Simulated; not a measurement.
Cu(C2H4)Br (C2H4BrCu). The state is a triplet with charge 0. Geometry PBE0-D4/def2-SVP, that of the neutral singlet; atoms count from 1.

```xyz
8

Cu    0.051    1.193    0.268
C     0.255   -0.845    0.448
C    -0.315   -0.549   -0.761
H     1.334   -1.011    0.544
H    -0.357   -1.112    1.316
H    -1.402   -0.570   -0.898
H     0.289   -0.468   -1.671
Br    0.143    3.362    0.753
```

At PBE0-D4/def2-TZVP a singlet of charge 0 lies 3.71 eV below the triplet at the same geometry.

**Question.** Estimate the Mulliken populations from the PBE0/def2-TZVP orbitals of the program.

**Answer.** 
```
atom  charge (e)  spin (α − β)  d electrons
 Cu1        0.48          0.99         9.35
  C2       -0.40          0.50            –
  C3       -0.40          0.50            –
  H4        0.15         -0.02            –
  H5        0.15         -0.02            –
  H6        0.15         -0.02            –
  H7        0.15         -0.02            –
 Br8       -0.28          0.08            –
```
Mulliken values and Mayer orders depend strongly on the basis.

**Question.** Where does the spin sit?

**Answer.** Summed by element: Cu 0.99, C 1.00, H -0.08, Br 0.08, of 2 unpaired in all. Largest on single atoms: Cu1 0.99, C2 0.50, C3 0.50.

**Question.** And the Mayer bond orders between bonded heavy atoms (over 0.3)?

**Answer.** Cu1–C2 0.55 (2.06 Å); Cu1–C3 0.55 (2.06 Å); Cu1–Br8 1.02 (2.22 Å); C2–C3 1.07 (1.37 Å).
